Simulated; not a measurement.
**Molecular dynamics of C3H11NOSi**

The input (input.yaml):

```yaml
crystal:
  periodic: [false, false, false]
  atoms:
    - { symbol: C, position_ang: [-1.55337, -0.413476, -0.42261] }
    - { symbol: C, position_ang: [0.009093, -0.46137, -0.285071] }
    - { symbol: Si, position_ang: [0.393378, -1.668362, 1.12219] }
    - { symbol: C, position_ang: [0.805028, 0.843191, -0.100483] }
    - { symbol: "N", position_ang: [0.535093, 1.833794, -1.112814] }
    - { symbol: O, position_ang: [0.507696, 1.33697, 1.266421] }
    - { symbol: H, position_ang: [-1.728826, 0.23661, -1.231522] }
    - { symbol: H, position_ang: [-2.035271, 0.003507, 0.433331] }
    - { symbol: H, position_ang: [-2.015263, -1.391199, -0.675687] }
    - { symbol: H, position_ang: [0.301061, -0.802007, -1.309908] }
    - { symbol: H, position_ang: [-0.017844, -2.986689, 0.700398] }
    - { symbol: H, position_ang: [-0.358899, -1.4408, 2.289756] }
    - { symbol: H, position_ang: [1.860281, -1.510321, 1.410232] }
    - { symbol: H, position_ang: [1.919259, 0.773535, -0.114987] }
    - { symbol: H, position_ang: [-0.422653, 1.605513, -1.493471] }
    - { symbol: H, position_ang: [1.144961, 1.569764, -1.935419] }
    - { symbol: H, position_ang: [0.070702, 2.223804, 0.997838] }
basis:
  gaussian: { orbitals: STO-3G }
hamiltonian:
  xc: { name: BHLYP }
md:
  timestep: 0.5
  n_steps: 363
  ensemble: nvt_nose_hoover
  temperature: 500.0
  initial_velocities: maxwell_boltzmann
  seed: 724813
  nose_hoover: { tau: 100.0, chain_length: 3 }
scf:
  lower_state_search: "off"
```

Command:

```bash
$ dft run input.yaml --threads 1 --pin off --max-ram 2048MiB --backend cpu --events-out ev --progress --plain --runs-dir out
```

It goes on from the last frame of an earlier run, with new velocities.

Output, in part (step lines, the closing report, with atoms numbered from 0):

```
md step     0: t =     0.00 fs  T =   500.0 K  F+E_penalty+E_count = -14522.49252353 eV  E_kin = 0.969450 eV  conserved = -14521.52307354 eV  (12 SCF iters)
md step     1: t =     0.50 fs  T =   478.0 K  F+E_penalty+E_count = -14522.44957925 eV  E_kin = 0.926769 eV  conserved = -14521.52281024 eV  (19 SCF iters)
md step     2: t =     1.00 fs  T =   456.3 K  F+E_penalty+E_count = -14522.40710824 eV  E_kin = 0.884634 eV  conserved = -14521.52247709 eV  (19 SCF iters)
md step     3: t =     1.50 fs  T =   437.7 K  F+E_penalty+E_count = -14522.37075261 eV  E_kin = 0.848726 eV  conserved = -14521.52203476 eV  (19 SCF iters)
md step     4: t =     2.00 fs  T =   425.9 K  F+E_penalty+E_count = -14522.34741310 eV  E_kin = 0.825781 eV  conserved = -14521.52165092 eV  (19 SCF iters)
md step     5: t =     2.50 fs  T =   423.5 K  F+E_penalty+E_count = -14522.34267439 eV  E_kin = 0.821070 eV  conserved = -14521.52163998 eV  (19 SCF iters)
md step     6: t =     3.00 fs  T =   430.3 K  F+E_penalty+E_count = -14522.35639067 eV  E_kin = 0.834304 eV  conserved = -14521.52214589 eV  (19 SCF iters)
md step     7: t =     3.50 fs  T =   442.5 K  F+E_penalty+E_count = -14522.38079005 eV  E_kin = 0.857931 eV  conserved = -14521.52294694 eV  (19 SCF iters)
[... lines left out ...]
md step   360: t =   180.00 fs  T =   598.5 K  F+E_penalty+E_count = -14522.42324701 eV  E_kin = 1.160415 eV  conserved = -14521.52144507 eV  (19 SCF iters)
md step   361: t =   180.50 fs  T =   625.0 K  F+E_penalty+E_count = -14522.47252792 eV  E_kin = 1.211888 eV  conserved = -14521.52211716 eV  (19 SCF iters)
md step   362: t =   181.00 fs  T =   649.1 K  F+E_penalty+E_count = -14522.51718820 eV  E_kin = 1.258540 eV  conserved = -14521.52311238 eV  (19 SCF iters)
md step   363: t =   181.50 fs  T =   663.1 K  F+E_penalty+E_count = -14522.54210022 eV  E_kin = 1.285757 eV  conserved = -14521.52388328 eV  (19 SCF iters)
Total energy: -14522.54225042 eV, -533.6935839701 hartree
Atom 0 at    -1.518086    -0.180510    -0.147469 Å, force     2.419620    -0.051471    -1.488101 eV/Å
Atom 1 at     0.081316    -0.506429    -0.266439 Å, force    -2.391314     0.720191    -1.687520 eV/Å
Atom 2 at     0.465639    -1.778279     0.974601 Å, force     1.733419    -1.544474     1.195307 eV/Å
Atom 3 at     0.790952     0.814933     0.028614 Å, force    -1.695590     1.816254     2.282238 eV/Å
Atom 4 at     0.705780     1.693256    -1.130896 Å, force     0.960388     0.967410    -1.437279 eV/Å
Atom 5 at     0.064562     1.508464     1.145274 Å, force     0.537300    -2.242052    -0.016816 eV/Å
Atom 6 at    -1.851909     0.632697    -0.858828 Å, force     0.428937    -1.233016     0.996877 eV/Å
Atom 7 at    -1.652877     0.133195     0.880145 Å, force    -0.445973     0.230228     0.150604 eV/Å
Atom 8 at    -2.024813    -1.119749    -0.338821 Å, force    -0.666815    -0.000932    -0.136782 eV/Å
Atom 9 at     0.378515    -0.741479    -1.320308 Å, force    -0.591096    -0.321451     1.028617 eV/Å
Atom 10 at    -0.317289    -2.974650     0.913362 Å, force    -0.048895     0.024262    -0.411266 eV/Å
Atom 11 at     0.115490    -1.160587     2.201159 Å, force     0.184510     0.049279     0.501163 eV/Å
Atom 12 at     1.904513    -2.170350     0.969713 Å, force    -1.395660     0.488036    -0.034471 eV/Å
Atom 13 at     1.817904     0.700523     0.329841 Å, force     1.312694    -0.317022     0.251413 eV/Å
Atom 14 at     0.084380     1.184464    -1.790961 Å, force     0.124377     0.470803    -0.504424 eV/Å
Atom 15 at     1.662513     1.722854    -1.581291 Å, force    -0.825581    -0.038721     0.043073 eV/Å
Atom 16 at     0.136059     2.465923     0.914028 Å, force     0.359679     0.982676    -0.732634 eV/Å
Dipole moment:     0.218871    -0.166522    -0.376948 e Å
```

The steps, from the saved trajectory:

```csv
time (fs),T (K),potential energy less start (eV),conserved less start (meV/atom)
0,500,0.000,0.00
6,430,0.135,0.01
12,454,0.091,0.04
18,420,0.159,0.05
24,581,-0.153,-0.11
30,479,0.046,-0.10
36,531,-0.048,0.06
42,498,0.017,0.05
48,492,0.032,0.07
54,499,0.018,-0.08
60,522,-0.024,-0.06
66,585,-0.143,0.00
72,392,0.235,0.14
78,451,0.120,0.03
84,482,0.062,-0.08
90,394,0.238,-0.02
96,511,0.016,-0.01
102,348,0.339,0.09
108,533,-0.014,-0.01
114,514,0.034,-0.05
120,470,0.130,0.07
126,513,0.060,0.06
132,421,0.247,0.02
138,609,-0.105,-0.11
144,390,0.336,0.06
150,511,0.118,0.03
156,467,0.226,0.15
162,493,0.196,0.11
168,564,0.081,0.01
174,439,0.353,0.13
180,598,0.069,0.10
```

The run went to its last step. The conserved energy stayed within 0.22 meV per atom of its start (net change -0.048 meV per atom), so the integration is sound. A run of 0.18 ps of so small a system gives no equilibrium averages. Limits of this set-up: minimal basis.

The same pairs are bonded in the first frame and the last. Pairs count as bonded within 1.25 times the sum of covalent radii (0.12 Å more for H–H).

Last frame:

```xyz
17
Properties=species:S:1:pos:R:3
C -1.518 -0.180 -0.147
C 0.081 -0.506 -0.266
Si 0.466 -1.778 0.975
C 0.791 0.815 0.029
N 0.706 1.693 -1.131
O 0.065 1.508 1.145
H -1.852 0.633 -0.859
H -1.653 0.133 0.880
H -2.025 -1.120 -0.339
H 0.379 -0.742 -1.320
H -0.317 -2.975 0.913
H 0.116 -1.161 2.201
H 1.905 -2.170 0.970
H 1.818 0.701 0.330
H 0.084 1.185 -1.791
H 1.663 1.723 -1.581
H 0.136 2.466 0.914
```

Time of the run: 19 min on 1 thread of Arm Neoverse V1 (shared host), peak memory 0.078 GiB.
